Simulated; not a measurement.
Results of a calculation; reference values are marked as such.
Ga IV, configuration [Ar] 3d10. Code: a radial shooting solver on a logarithmic mesh with Libxc functionals. Model: non-relativistic Kohn-Sham, LB94 model potential, spin-polarised, spherical densities, point nucleus.

Unscreened Slater integrals over Kohn-Sham orbitals (eV). They are taken over the spin-up orbitals. Empty in this configuration: 4s.

integral,value
"F0(3d,3d)",32.364
"F2(3d,3d)",14.938
"F4(3d,3d)",9.2835
"F0(3d,3p)",33.918
"F2(3d,3p)",15.972
"G1(3d,3p)",19.657
"G3(3d,3p)",11.944
"F0(3d,3s)",34.346
"G2(3d,3s)",14.827
"F0(3d,2p)",45.190
"F2(3d,2p)",9.2535
"G1(3d,2p)",7.1579
"G3(3d,2p)",4.0786
"F0(3d,4s)",16.217
"G2(3d,4s)",1.8487
"F0(3p,3p)",35.895
"F2(3p,3p)",17.900
"F0(3p,3s)",36.354
"G1(3p,3s)",24.020
"F0(3p,2p)",48.854
"F2(3p,2p)",9.7815
"G0(3p,2p)",3.7192
"G2(3p,2p)",3.9389
"F0(3p,4s)",16.460
"G1(3p,4s)",1.2189
"F0(3s,3s)",36.861
"F0(3s,2p)",49.160
"G1(3s,2p)",3.9484
"F0(3s,4s)",16.507
"G0(3s,4s)",0.89183
"F0(2p,2p)",129.74
"F2(2p,2p)",61.405
"F0(2p,4s)",17.884
"G1(2p,4s)",0.46495
"F0(4s,4s)",12.933

Timing: the run behind this needed 3.8 s of wall time on one thread (processor not recorded).
